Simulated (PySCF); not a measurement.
NICS in isomers of C7H9N3.

Probes without a nucleus sit at each ring's centroid and 1 Å off its mean plane on both sides; NICS is minus the shielding there, NICSzz its component along the normal. Level: GIAO PBE0/pcSseg-1 (PySCF, non-relativistic, gas phase) on the GFN2-xTB geometries, one conformer each. Atom numbers follow the mapped SMILES.

Task: Order these rings by mean NICS(1)zz, lowest (most negative) first (ppm).
A. ring C2–N3–C4–N5–C6–N10 in `[CH3:1][c:2]1[n:3][cH:4][n:5][c:6]([CH:7]2[CH2:8][CH2:9]2)[n:10]1`
B. ring C2–C3–N4–C5–N9–N10 in `[CH3:1][c:2]1[cH:3][n:4][c:5]([CH:6]2[CH2:7][CH2:8]2)[n:9][n:10]1`
C. ring N4–N5–N6–C7–C9 in `[CH:1]#[C:2][CH2:3][n:4]1[n:5][n:6][c:7]([CH3:8])[c:9]1[CH3:10]`
D. ring C2–N3–N4–N5–C6–C7 in `[CH3:1][c:2]1[n:3][n:4][n:5][cH:6][c:7]1[CH:8]1[CH2:9][CH2:10]1`

Result: C (-30.9), D (-26.1), B (-24.0), A (-21.7).

```csv
SMILES,ring,NICS(0),NICS(1),NICS(1)zz,HOMA,rms pucker (Å),ring atoms with four or more neighbours
C#CCn1nnc(C)c1C,5-membered ring with 3 N; formal bonds all aromatic,-12.4,-12.7,-30.9,0.95,0.00,0
Cc1nnncc1C1CC1,6-membered ring with 3 N; formal bonds all aromatic,-4.1,-11.2,-26.1,0.96,0.01,0
Cc1cnc(C2CC2)nn1,6-membered ring with 3 N; formal bonds all aromatic,-3.0,-10.3,-24.0,0.98,0.01,0
Cc1ncnc(C2CC2)n1,6-membered ring with 3 N; formal bonds all aromatic,-3.6,-9.4,-21.7,0.99,0.00,0
```

NICS(0) gives another order. The isotropic NICS(1) gives the same order. HOMA uses Krygowski's 1993 parameters. NICS(1) and NICS(1)zz are means over the two faces.

Timing: 4 timed runs behind this (PBE0/pcSseg-1 NMR shielding; inputs of 19 atoms) took 27 s to 2 min of wall time each, on one thread (processor not recorded).
